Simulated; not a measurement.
Species: C$_{2}$H$_{6}$Si, SMILES `C[Si]C` (charge 0, multiplicity 1).

### Question
Give a relaxed geometry from PBE0-D3(BJ)/def2-SVP.

### Answer
This is not unique; one that fits is the end point of this relaxation (other conformers can exist; outside a Z-matrix the atoms follow the SMILES, hydrogens last).
Z-matrix (Å, degrees):
```
Si
C 1 1.9065
H 2 1.1002 1 113.72
H 2 1.1033 3 109.64 1 -129.42
H 2 1.1093 3 106.90 4 -114.80
C 1 1.9066 2 97.68 3 -163.75
H 6 1.1002 1 113.72 2 -163.93
H 6 1.1034 7 109.64 1 -129.33
H 6 1.1092 7 106.93 8 -114.81
```
